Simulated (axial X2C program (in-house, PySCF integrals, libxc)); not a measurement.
**Spin–orbit effects down a group: molecules with Si (ions), HF**

Calculated with an in-house relativistic program for diatomic molecules, spin-free (one-electron X2C) or two-component (2c: spin–orbit coupling with atomic mean-field Coulomb and Gaunt terms, which also bring small scalar terms), in Dyall basis sets with cores contracted in-house; open shells are unrestricted.

Basis sets: Ba dyall-cv3z, Ca dyall-cv3z, Mg dyall-cv3z, Ra dyall-cv3z, Si dyall-v3z, Sr dyall-cv3z.

```tsv
molecule	spin-free state	Re (Å)	ωe (cm⁻¹)	De (eV)	2c state	Re 2c (Å)	ωe 2c (cm⁻¹)	De 2c (eV)
MgSi⁺	M_S = 1/2, Λ = 1	2.750	263.7	0.59	Ω = 1/2	2.750	263.4	0.59
CaSi⁺	?	?	?	?	?	?	?	?
SrSi⁺	M_S = 3/2, Λ = 0	2.860	273.3	0.85	Ω = 3/2	2.860	273.2	0.85
BaSi⁺	M_S = 3/2, Λ = 0	2.995	254.2	1.30	Ω = 3/2	2.995	254.3	1.30
RaSi⁺	M_S = 3/2, Λ = 0	3.095	235.0	0.91	Ω = 3/2	3.090	235.7	0.91
```

Task: Estimate the 2c Re and ωe of CaSi⁺ as the mean of its neighbours in the table.

Result: Re ≈ 2.805 Å, ωe ≈ 268.3 cm⁻¹. The HF runs give the row below, so the estimate misses by 0.088 Å and -53.6 cm⁻¹.

```tsv
molecule	spin-free state	Re (Å)	ωe (cm⁻¹)	De (eV)	2c state	Re 2c (Å)	ωe 2c (cm⁻¹)	De 2c (eV)
CaSi⁺	M_S = 3/2, Λ = 0	2.717	322.2	0.74	Ω = 3/2	2.717	321.9	0.74
```

Fragments in 2c: Si + Mg+, Ca+ + Si, Sr+ + Si, Ba+ + Si, Ra+ + Si. Each entry is the lowest single determinant of a limited PBE0 search at one distance. De goes to single-determinant-based atoms at the same level (for ions the charge split of lowest energy) and is withheld (n/a) where an atom does not fit its ground term or J level. Main or longest-lived isotopes. One determinant is a doubtful description, or other states lie close, for CaSi⁺, SrSi⁺, BaSi⁺, RaSi⁺; these need not be ground states, and all values refer to the states named. With several unpaired electrons the Ω given is that of one determinant, not necessarily of the lowest component. Some light 2c atoms are not at their ground J level, so De misses part of their lowering (0.04 eV or less).

Timing: 10 timed runs behind this (inputs of 2 atoms) took 0.91 to 17 s of wall time each (median 5.1 s), on one thread of Arm Neoverse V1 or Arm Neoverse V2. The hosts were shared, so the times are rough.
